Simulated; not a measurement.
Cost and result up the ladder for Zn(nPr)2 (C6H14Zn) (21 atoms). Charge 0, multiplicity 1. Geometry: r2SCAN-D4/def2-SVP.

```xyz
21

C    -1.5701   -1.1404    0.1804
C    -2.0043   -1.8435   -1.1126
C    -3.2400   -2.7241   -0.9374
C     1.5711    1.1373   -0.1780
C     2.0045    1.8444    1.1130
C     3.2391    2.7260    0.9353
Zn    0.0007   -0.0017    0.0019
H    -2.4102   -0.5316    0.5700
H    -1.3761   -1.8978    0.9657
H    -1.1760   -2.4633   -1.5048
H    -2.2072   -1.0958   -1.9025
H    -4.1006   -2.1291   -0.5882
H    -3.5323   -3.2188   -1.8786
H    -3.0592   -3.5105   -0.1855
H     1.3769    1.8924   -0.9656
H     2.4117    0.5280   -0.5656
H     2.2082    1.0991    1.9049
H     1.1754    2.4644    1.5036
H     3.0571    3.5103    0.1813
H     3.5310    3.2236    1.8751
H     4.1003    2.1311    0.5875
```

The program on 4 threads of Arm Neoverse V2 on a shared host. Times are rough, and most runs start from the orbitals of an earlier one. r2SCAN0-D4/def2-TZVP serves as the yardstick here, not as an exact answer. Differences are given only for rows in sets of like size (and for xTB, whose basis is part of the method), since another set adds its own error. Binding counts from free atoms at the same level (C triplet, Zn singlet, H doublet; other spins of the atoms weren't run), without zero-point energy or a counterpoise term.

B3LYP takes the VWN-RPA correlation. Correlated methods freeze 15 core orbitals. Another isomer (singlet) lies 0.32 eV lower at PBE0-D4/def2-TZVP; other spin states weren't run for this one.

Correlated methods converge slowly with the basis.

```tsv
level	functions	wall time	binding energy per atom (eV)	difference from r2SCAN0-D4/def2-TZVP (eV)
PBE-D4/def2-SVP	185	2.5 s	3.98	–
PBE0-D4/def2-SVP	185	4.1 s	3.95	–
PBE-D4/def2-TZVP (with forces)	318	5.5 s	3.93	0.08
B3LYP-D4/def2-TZVP	318	8.5 s	3.86	0.01
MP2/def2-TZVP	318	9 s	3.78	-0.07
r2SCAN-D4/def2-TZVP	318	10 s	3.88	0.03
PBE0-D4/def2-TZVP	318	11 s	3.90	0.04
r2SCAN0-D4/def2-TZVP	318	14 s	3.85	0.00
r2SCANh-D4/def2-TZVP	318	14 s	3.87	0.02
```
